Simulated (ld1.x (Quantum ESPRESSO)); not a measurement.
**Building the ultrasoft potential for tantalum (PBEsol, scalar-relativistic).**

Input for ld1.x (Quantum ESPRESSO) 7.5:

```
&input
   title='Ta', zed=73., rel=1, dft='PBESOL', iswitch=3,
   config='[Xe] 4f14 5d3 6s2 6p0',
   nld=3, rlderiv=3.25, eminld=-2.0, emaxld=5.0, deld=0.02
 /
 &inputp
   pseudotype=3, tm=.true., lloc=-1, rcloc=2.55,
   nlcc=.false.,
   which_augfun='PSQ', rmatch_augfun=1.80,
   file_pseudopw='Ta.UPF', file_wfcaegen='ae.wfc', file_wfcncgen='nc.wfc', file_beta='beta', file_chi='chi', file_wfcusgen='us.wfc'
 /
6
6S  1  0   2.00   0.00  2.05  2.65  0.0
6S  1  0   0.00   1.05  2.05  2.65  0.0
6P  2  1   0.00   0.00  2.30  3.00  0.0
6P  2  1   0.00   3.90  2.30  3.00  0.0
5D  3  2   3.00   0.00  2.45  2.90  0.0
5D  3  2   0.00   0.55  2.45  2.90  0.0
 &test
   configts(1)='5d3 6s2 6p0'
 /
```

Command:

```bash
ld1.x < Ta.in > Ta.out
```

Resulting log (shortened: banner, matrices, multipoles, cross overlaps and the repeated all-electron block are left out):

```
[... start of the log left out ...]
     s(3P/3P) =  1.000000  <r> =   0.2049  <r2> =    0.0487  r(max) =   0.1868
     s(4S/4S) =  1.000000  <r> =   0.4588  <r2> =    0.2377  r(max) =   0.4315
     s(4P/4P) =  1.000000  <r> =   0.4878  <r2> =    0.2708  r(max) =   0.4480
     s(3D/3D) =  1.000000  <r> =   0.1857  <r2> =    0.0404  r(max) =   0.1510
     s(5S/5S) =  1.000000  <r> =   1.0998  <r2> =    1.3606  r(max) =   0.9847
     s(5P/5P) =  1.000000  <r> =   1.2941  <r2> =    1.9033  r(max) =   1.1298
     s(4D/4D) =  1.000000  <r> =   0.5232  <r2> =    0.3175  r(max) =   0.4593
     s(4F/4F) =  1.000000  <r> =   0.6395  <r2> =    0.5212  r(max) =   0.4424
     s(5D/5D) =  1.000000  <r> =   2.2525  <r2> =    6.2789  r(max) =   1.5833
     s(6S/6S) =  1.000000  <r> =   3.2856  <r2> =   12.3168  r(max) =   2.7789
     s(6P/6P) =  1.000000  <r> =   4.9024  <r2> =   28.2110  r(max) =   3.8460

     ------------------------ End of All-electron run ------------------------

     --------------------- Generating US pseudopotential ---------------------

      Generating local potential from pseudized AE potential:
      Matching radius rcloc =   2.5500

      Local pseudo, rcloc= 2.546 Estimated cut-off energy=     3.80 Ry
      Wfc-us  6S rcutus= 2.677  Estimated cut-off energy=     6.12 Ry
      Wfc-us  6S rcutus= 2.677  Estimated cut-off energy=     8.60 Ry
      Wfc-us  6P rcutus= 3.033  Estimated cut-off energy=     7.72 Ry
      Wfc-us  6P rcutus= 3.033  Estimated cut-off energy=    16.34 Ry
      Wfc-us  5D rcutus= 2.885  Estimated cut-off energy=    13.98 Ry
      Wfc-us  5D rcutus= 2.885  Estimated cut-off energy=    23.99 Ry

     Q pseudized with Bessel functions
     Expected ecutrho=     149.9972 due to l1=  2   l2=  2

 %%%%%%%%%%%%%%%%%%%%%%%%%%%%%%%%%%%%%%%%%%%%%%%%%%%%%%%%%%%%%%%%%%%%%%%%%%%%%%
     Error in routine chargeps (1):
     negative rho
 %%%%%%%%%%%%%%%%%%%%%%%%%%%%%%%%%%%%%%%%%%%%%%%%%%%%%%%%%%%%%%%%%%%%%%%%%%%%%%

     stopping ...
```

The run stopped because the spherical valence density built from the smooth waves and the augmentation charge turned negative at some radius.

The run took about 0.14 s on one core of a shared server CPU.
